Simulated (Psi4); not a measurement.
C2HO (SMILES [CH]=C=O), doublet, at a GFN2-xTB geometry.

The Psi4 input:
```
memory 2 GB

molecule mol {
0 2
  C     0.020962   -0.291180   -1.196607
  C     0.004407    0.004021    0.017111
  H     0.107673   -0.539854   -2.209945
  O    -0.032486    0.282851    1.160865
}

set basis 6-311g**
set reference uhf

energy('mp2')
print_variables()
```

Problem. What does this run give for the SCF-reference <S^2>, total energy, nuclear repulsion energy, MP2 correlation energy, number of basis functions?

Solution. 
| Property | Value |
|---|---|
| SCF-reference <S^2> | 0.831 |
| total energy | -151.602942 Ha |
| nuclear repulsion energy | 52.9167 Eh |
| MP2 correlation energy | -0.4799 Eh |
| number of basis functions | 60 |

These values belong to the state on which the SCF converged, which isn't shown to be the lowest.
